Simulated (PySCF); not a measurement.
**NMR parameters of Si(vinyl)2(OEt)2**

Si(vinyl)2(OEt)2, C8H16O2Si, point group C1.

Cartesian coordinates in Å; atom numbers follow the order of the lines, from 1:
```xyz
27

Si    0.306   -0.215    0.421
C     0.262   -0.590    2.240
C    -0.378   -1.656    2.734
H     0.765    0.089    2.942
H    -0.895   -2.359    2.071
H    -0.417   -1.871    3.808
C     2.058   -0.118   -0.212
C     3.125   -0.462    0.520
H     2.232    0.244   -1.235
H     3.021   -0.832    1.547
H     4.149   -0.399    0.133
O    -0.454    1.215    0.027
C     0.006    2.505    0.338
C    -0.677    3.517   -0.554
H    -0.208    2.737    1.399
H     1.105    2.572    0.215
H    -0.357    4.540   -0.303
H    -0.437    3.325   -1.611
H    -1.769    3.453   -0.436
O    -0.578   -1.406   -0.311
C    -0.937   -1.430   -1.673
C    -1.977   -2.502   -1.900
H    -1.330   -0.443   -1.978
H    -0.044   -1.631   -2.296
H    -2.261   -2.552   -2.962
H    -1.587   -3.485   -1.596
H    -2.878   -2.293   -1.305
```

GIAO calculations in PySCF 2.14.0 with density-fitted response routines on the PBE0-D3(BJ)/def2-SVP structure: isolated species, non-relativistic, equivalent atoms averaged; basis pcSseg-1.

Task: Give the isotropic shieldings (ppm) with PBE0, wB97X-D.

Result: 
```json
{"atoms": "Si1", "environment": "silicon bonded to 2 C, 2 O", "PBE0": "383.0", "wB97X-D": "383.1"}
{"atoms": "O12/O20", "environment": "oxygen bonded to C, Si", "PBE0": "274.4", "wB97X-D": "279.2"}
{"atoms": "C3/C8", "environment": "carbon bonded to C, 2 H", "PBE0": "35.8", "wB97X-D": "35.1"}
{"atoms": "C2/C7", "environment": "carbon bonded to C, Si, H", "PBE0": "44.8", "wB97X-D": "44.9"}
{"atoms": "C13/C21", "environment": "carbon bonded to C, O, 2 H", "PBE0": "125.3", "wB97X-D": "125.9"}
{"atoms": "C14/C22", "environment": "carbon bonded to C, 3 H", "PBE0": "164.4", "wB97X-D": "164.3"}
{"atoms": "H5/H6/H10/H11", "environment": "hydrogen on a carbon bonded to C", "PBE0": "24.83", "wB97X-D": "24.96"}
{"atoms": "H4/H9", "environment": "hydrogen on a carbon bonded to C, Si", "PBE0": "24.99", "wB97X-D": "25.17"}
{"atoms": "H15/H16/H23/H24", "environment": "hydrogen on a carbon bonded to C, O", "PBE0": "27.52", "wB97X-D": "27.69"}
{"atoms": "H17/H18/H19/H25/H26/H27", "environment": "hydrogen on a carbon bonded to C", "PBE0": "29.99", "wB97X-D": "30.10"}
{"atoms": "HOMO–LUMO gap (eV)", "environment": "–", "PBE0": "7.13", "wB97X-D": "10.83"}
```

Task: And the chemical shifts, against references computed in the same way?

Result: 
| atoms | nucleus, reference | PBE0 | wB97X-D |
| --- | --- | --- | --- |
| Si1 | 29Si, TMS | -31.0 | -30.2 |
| O12/O20 | 17O, H2O | 60.1 | 54.0 |
| C3/C8 | 13C, TMS | 148.6 | 149.5 |
| C2/C7 | 13C, TMS | 139.6 | 139.6 |
| C13/C21 | 13C, TMS | 59.1 | 58.7 |
| C14/C22 | 13C, TMS | 20.0 | 20.3 |
| H5/H6/H10/H11 | 1H, TMS | 6.44 | 6.42 |
| H4/H9 | 1H, TMS | 6.28 | 6.21 |
| H15/H16/H23/H24 | 1H, TMS | 3.75 | 3.69 |
| H17/H18/H19/H25/H26/H27 | 1H, TMS | 1.27 | 1.28 |

Task: Which part of the shielding of Si1 depends on the functional?

Result: Diamagnetic: PBE0 887, wB97X-D 888 ppm; paramagnetic: PBE0 -504, wB97X-D -504 ppm.

Experimental scales use liquid or dissolved standards, which lie at an offset from isolated H2O (liquid H2O: subtract about 36 ppm).

Wall-clock times with 27 atoms in the input: wB97X-D/pcSseg-1 NMR shielding, 34 s; PBE0/pcSseg-1 NMR shielding, 38 s. They ran on 2 threads of AMD EPYC 9R45. The times give a sense of scale, and aren't a controlled comparison. The hosts were shared, so the times are rough.
